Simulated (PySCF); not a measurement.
H₃Cl₂GaO₂ (SMILES O.[OH][Ga]([Cl])[Cl]), singlet, geometry from GFN2-xTB (such geometries of metal compounds can be far from the true shape); PBE/6-31G (PySCF).

The PySCF input:
```python
from pyscf import gto, scf, dft, solvent

mol = gto.Mole()
mol.atom = '''
    Ga   -0.06536649    0.17160528   -0.06555934
    Cl    1.42876684   -0.25217339   -1.46364652
    Cl    0.22885948    0.58969798    1.96529155
    O    -1.61477133    0.71813128   -0.74949620
    H    -1.83194272    1.61967412   -0.97024874
    O    -1.02792115   -1.83635807    0.06492035
    H    -1.46638584   -1.90665514   -0.79379937
    H    -1.71341756   -1.82488637    0.74502888
'''
mol.basis = '6-31g'
mol.verbose = 4
mol.build()

mf = dft.RKS(mol)
mf.xc = 'pbe'
mf.kernel()
```

Question: Predict the main parts of the log of this PySCF run.

Answer: 
```
PySCF version 2.14.0

[INPUT] verbose = 4
[INPUT] num. atoms = 8
[INPUT] num. electrons = 84
[INPUT] charge = 0
[INPUT] spin (= nelec alpha-beta = 2S) = 0
[INPUT] symmetry False subgroup None
[INPUT] Mole.unit = angstrom
[INPUT] Symbol           X                Y                Z      unit          X                Y                Z       unit  Magmom
[INPUT]  1 Ga    -0.065366490000   0.171605280000  -0.065559340000 AA   -0.123524763824   0.324286980729  -0.123889197507 Bohr   0.0
[INPUT]  2 Cl     1.428766840000  -0.252173390000  -1.463646520000 AA    2.699978023460  -0.476538643003  -2.765891065973 Bohr   0.0
[INPUT]  3 Cl     0.228859480000   0.589697980000   1.965291550000 AA    0.432481738210   1.114367678409   3.713862784422 Bohr   0.0
[INPUT]  4 O     -1.614771330000   0.718131280000  -0.749496200000 AA   -3.051475567500   1.357071440683  -1.416342549402 Bohr   0.0
[INPUT]  5 H     -1.831942720000   1.619674120000  -0.970248740000 AA   -3.461870016691   3.060740497846  -1.833504391304 Bohr   0.0
[INPUT]  6 O     -1.027921150000  -1.836358070000   0.064920350000 AA   -1.942489451148  -3.470213818935   0.122681681411 Bohr   0.0
[INPUT]  7 H     -1.466385840000  -1.906655140000  -0.793799370000 AA   -2.771067630540  -3.603056028594  -1.500063407152 Bohr   0.0
[INPUT]  8 H     -1.713417560000  -1.824886370000   0.745028880000 AA   -3.237889925421  -3.448535447752   1.407900538091 Bohr   0.0

nuclear repulsion = 591.415594459326
number of shells = 41
number of NR pGTOs = 238
number of NR cGTOs = 77
basis = 6-31g
ecp = {}

******** <class 'pyscf.dft.rks.RKS'> ********
method = RKS
initial guess = minao
damping factor = 0
level_shift factor = 0
DIIS = <class 'pyscf.scf.diis.CDIIS'>
diis_start_cycle = 1
diis_space = 8
diis_damp = 0
SCF conv_tol = 1e-09
SCF conv_tol_grad = None
SCF max_cycles = 50
direct_scf = True
direct_scf_tol = 1e-13
XC library pyscf.dft.libxc version 7.1.2
    S. Lehtola, C. Steigemann, M. J. T. Oliveira, and M. A. L. Marques,  SoftwareX 7, 1–5 (2018)
XC functionals = pbe
    J. P. Perdew, K. Burke, and M. Ernzerhof,  Phys. Rev. Lett. 77, 3865 (1996)
    J. P. Perdew, K. Burke, and M. Ernzerhof,  Phys. Rev. Lett. 78, 1396 (1997)
    J. P. Perdew, K. Burke, and M. Ernzerhof,  Phys. Rev. Lett. 77, 3865 (1996)
    J. P. Perdew, K. Burke, and M. Ernzerhof,  Phys. Rev. Lett. 78, 1396 (1997)
radial grids:
    Treutler-Ahlrichs [JCP 102, 346 (1995); DOI:10.1063/1.469408] (M4) radial grids

becke partition: Becke, JCP 88, 2547 (1988); DOI:10.1063/1.454033
pruning grids: <function nwchem_prune>
grids dens level: 3
symmetrized grids: False
atomic radii adjust function: <function treutler_atomic_radii_adjust>
small_rho_cutoff = 0
Set gradient conv threshold to 3.16228e-05
Initial guess from minao.
tot grids = 116256
init E= -2996.28490373726
  HOMO = -0.351527080768654  LUMO = -0.0909743522866129  gap/eV = 7.09000
cycle= 1 E= -2996.10309415873  delta_E= 0.182  |g|= 1.12  |ddm|= 2.96
  HOMO = -0.0659638915839595  LUMO = -0.0288834856514963  gap/eV = 1.00901
cycle= 2 E= -2994.69740880467  delta_E= 1.41  |g|=  2.7  |ddm|= 4.11
  HOMO = -0.233111351606085  LUMO = -0.0682200712383905  gap/eV = 4.48692
cycle= 3 E= -2996.296846441  delta_E= -1.6  |g|= 0.497  |ddm|= 3.45
  HOMO = -0.246601653210189  LUMO = -0.0667516150247267  gap/eV = 4.89397
cycle= 4 E= -2996.36073439675  delta_E= -0.0639  |g|= 0.171  |ddm|= 0.821
  HOMO = -0.247658452682347  LUMO = -0.0678477219679823  gap/eV = 4.89290
cycle= 5 E= -2996.36579300237  delta_E= -0.00506  |g|= 0.0568  |ddm|= 0.161
  HOMO = -0.246571071721159  LUMO = -0.0664556967173224  gap/eV = 4.90119
cycle= 6 E= -2996.36652161534  delta_E= -0.000729  |g|= 0.0185  |ddm|= 0.0747
  HOMO = -0.248055208146907  LUMO = -0.0660218128745633  gap/eV = 4.95338
cycle= 7 E= -2996.36660003451  delta_E= -7.84e-05  |g|= 0.00629  |ddm|= 0.025
  HOMO = -0.24871393386838  LUMO = -0.0662111243309069  gap/eV = 4.96615
cycle= 8 E= -2996.36660660022  delta_E= -6.57e-06  |g|= 0.000944  |ddm|= 0.00578
  HOMO = -0.248855134486504  LUMO = -0.0662916287944557  gap/eV = 4.96781
cycle= 9 E= -2996.36660676802  delta_E= -1.68e-07  |g|= 0.000198  |ddm|= 0.00127
  HOMO = -0.248850986660087  LUMO = -0.0662669478342437  gap/eV = 4.96836
cycle= 10 E= -2996.36660678075  delta_E= -1.27e-08  |g|= 3.87e-05  |ddm|= 0.000523
  HOMO = -0.248853284690052  LUMO = -0.0662705089516704  gap/eV = 4.96833
cycle= 11 E= -2996.36660678118  delta_E= -4.34e-10  |g|= 1.7e-05  |ddm|= 9.45e-05
  HOMO = -0.248852766365904  LUMO = -0.0662708052524725  gap/eV = 4.96831
Extra cycle  E= -2996.36660678099  delta_E= 1.94e-10  |g|= 2.79e-05  |ddm|= 7.44e-05
converged SCF energy = -2996.36660678099
```
